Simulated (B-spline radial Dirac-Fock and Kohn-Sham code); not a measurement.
## How the binding energies of Md⁹⁷⁺ add up

System: Md⁹⁷⁺, [He] 2s2; nuclear rms radius 5.8921 fm (A = 258).

Level of theory: ΔSCF Dirac-Fock with Breit, self-energy and vacuum polarisation, finite nucleus, configuration average; a radial finite-basis atomic code. Correlation and solid-state effects are left out. Energies are counted from the vacuum level.

All terms are in eV, carry their sign (relaxation lowers the binding energy) and add up to the binding energy; ⟨r⟩ is the mean radius of the orbital in the initial state.

```
subshell  −ε (Koopmans)  relaxation    Gaunt  retardation  self-energy  vacuum polarisation  binding energy  ⟨r⟩ (bohr)
      1s       161429.7       -8.24  -509.74         6.00      -512.67               148.17        160553.2       0.012
      2s        41127.2       -0.50   -67.39         6.04       -96.86                27.33         40995.8       0.047
```

For the deepest level, K (1s), the Breit terms make up -0.314 % of the binding energy, QED -0.227 % and orbital relaxation -0.005 %.

Going to the tabulated ground configuration of the next ion removes an electron from L1 (2s), computed at 40995.8 eV. NIST lists 41000 ± 400 eV as the ionisation energy of this species (theoretical), +4.17 eV from the computed value, within the stated uncertainty.
